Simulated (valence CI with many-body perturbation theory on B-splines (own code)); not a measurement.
Values are calculated unless marked as measured or tabulated.
## A CI+MBPT run for Lv¹⁰⁹⁺

Level of theory: relativistic CI+MBPT: five valence electrons over a frozen Dirac-Fock core [He], a basis of 6 s, 6 p, 5 d, 3 f, 1 g functions for each j, with the one-electron correlation potential Σ1 (screened to all orders), the two-electron term Σ2, the three-electron term Σ3, Breit, model QED; selected single and double excitations, second order for the rest, scaled by the run's own slope (own B-spline code, finite nucleus).

Command, and the settings that its task file holds:

```sh
python run_cv.py task.json out
```

```
atom Lv  Z=116  mass_number=293  rms_radius_fm=6.1226
core [He]
valence 2s2 2p3
avg = 1
basis = S
breit = 1
cap = 10000
capref = 1200
cscale = 1
de = 0.0
dress = 0
eps = 2e-08
extrap = 1
h = 0.27
hh = 1
l2 = 2
lcore = 6
maxit = 60
n2 = 5
natural = 1
nlev = 21
nno = [3, 3, 3, 2, 1]
nroot = 26
nsp = [3, 3, 2, 1, 0]
pt2 = 1
qed = 1
rpa = 1
s1 = 1
s2 = 1
s3 = 1
screen = 1
tol = 2e-05
whole = 1
```

It took 5.6 s on 1 thread of Intel(R) Xeon(R) 6975P-C (Granite Rapids), on a shared host.

Log. The first blocks belong to the next ion, which gives the ionisation energy. Fields: 2J, parity (1 odd), roots, reference size, generating configurations, candidates as configurations/state functions, variational space P, stored matrix elements, Davidson steps; e2 is the range of second-order energies in hartree. The first line gives the box (bohr), its intervals, the orbitals and the steps of their self-consistent field. Window is the range of levels sought, series limit the energy at which the first omitted orbital would enter, core excitation an estimate of the first excitation out of the core, left out the lowest levels not solved, and shifts from estimates the range by which levels moved from their first estimate, all in cm⁻¹.

```
rmax 0.5 intervals 50 orbitals 36 references ['2s2 2p3', '2s 2p4'] scf 2 t 0.2
2J=0 par=0 roots 2 ref 24 generators 3 cand 1157/1582 P 716/1000 nnz 0 it 0
2J=0 par=0 roots 2 ref 24 generators 3 cand 463/606 P 924/1319 nnz 0 it 4
   second order: generators 3 cand 255/287 e2 -0.00000 -0.00000
reference levels 302, estimated 135, window 265467967 1/cm; series limit 290446036, core excitation 1369618250
2J=3 par=1 roots 11 ref 52 generators 9 cand 5696/33139 P 1033/3566 nnz 1.2e+06 it 5
2J=3 par=1 roots 11 ref 52 generators 9 cand 5431/32121 P 2285/9995 nnz 7.1e+06 it 5
   second order: generators 13 cand 6945/47577 e2 -0.01884 -0.00200
2J=5 par=1 roots 5 ref 43 generators 5 cand 5278/36961 P 943/3556 nnz 1.2e+06 it 4
2J=5 par=1 roots 5 ref 43 generators 5 cand 5009/35945 P 2011/10000 nnz 7.5e+06 it 5
   second order: generators 6 cand 4229/31463 e2 -0.01077 -0.00391
2J=1 par=1 roots 6 ref 34 generators 6 cand 4557/17723 P 1329/3543 nnz 9.6e+05 it 5
2J=1 par=1 roots 6 ref 34 generators 6 cand 4175/16712 P 2922/9999 nnz 6.8e+06 it 5
   second order: generators 8 cand 3736/17259 e2 -0.00143 -0.00015
2J=5 par=0 roots 7 ref 36 generators 7 cand 6183/41473 P 1023/3550 nnz 1.3e+06 it 4
2J=5 par=0 roots 7 ref 36 generators 8 cand 6365/50148 P 2229/9997 nnz 7.1e+06 it 5
   second order: generators 10 cand 6283/55257 e2 -0.01617 -0.00462
2J=1 par=0 roots 6 ref 32 generators 6 cand 3864/12345 P 1357/3542 nnz 1e+06 it 5
2J=1 par=0 roots 6 ref 32 generators 6 cand 3481/11333 P 3187/9995 nnz 6.7e+06 it 5
   second order: generators 9 cand 2811/11569 e2 -0.00020 -0.00004
2J=3 par=0 roots 9 ref 43 generators 6 cand 5202/25795 P 983/3547 nnz 1.3e+06 it 5
2J=3 par=0 roots 9 ref 43 generators 6 cand 4950/24785 P 2289/9998 nnz 7.3e+06 it 8
   second order: generators 8 cand 4405/27354 e2 -0.00554 -0.00278
2J=7 par=1 roots 2 ref 27 generators 2 cand 2567/18852 P 877/3533 nnz 1.1e+06 it 4
2J=7 par=1 roots 2 ref 27 generators 2 cand 2329/17845 P 1734/9999 nnz 1e+07 it 5
   second order: generators 3 cand 2700/25531 e2 -0.00045 -0.00014
left out: unestimated 374422305, estimated 306347709, shifts from estimates -15 to 462
operators 0.1
```

The Davidson iterations converged.

The last digits are not significant, and no measured levels were compared; by estimate large intervals hold to a few tenths of a per cent, small ones and those within an open d or f shell to about a per cent. Among the levels kept, up to 2100 cm⁻¹ of a level comes from second order outside the variational space, and about a tenth of that is noise between levels of different J, which matters for small intervals. The start configuration was taken from a lighter ion of the sequence.

* Valence energy: -10371.4 hartree
* Ionisation energy: 43805 eV
* Reference configurations for the orbitals: 2s2 2p3, 2s 2p4
* Radial orbitals: 36
* Box radius: 0.5306 bohr
* Largest variational space: 10000
* Lowest levels: (2s^2 2p1/2^2 2p3/2) J=3/2 0, (2s^2 2p1/2 2p3/2^2) J=3/2 13661, (2s^2 2p1/2 2p3/2^2) J=5/2 13669, (2s^2 2p1/2 2p3/2^2) J=1/2 13793, (2s 2p1/2^2 2p3/2^2) J=5/2 14228, (2s 2p1/2^2 2p3/2^2) J=1/2 14444, (2s 2p1/2^2 2p3/2^2) J=3/2 14449, (2s^2 2p1/2^2 3s) J=1/2 20007, (2s^2 2p1/2^2 3p1/2) J=1/2 20182, (2s^2 2p1/2^2 3p3/2) J=3/2 24213, (2s^2 2p1/2^2 3d3/2) J=3/2 24363, (2s^2 2p1/2^2 3d5/2) J=5/2 25128, (2s^2 2p3/2^3) J=3/2 27562, (2s 2p1/2 2p3/2^3) J=3/2 [a] 27996 eV

Levels are named by their leading jj configuration (3d3/2^4 stands for four electrons in 3d with j = 3/2), which in mixed levels can hold well under half, so a name can repeat and another be missing. Letters in brackets count levels of one name in rising energy.
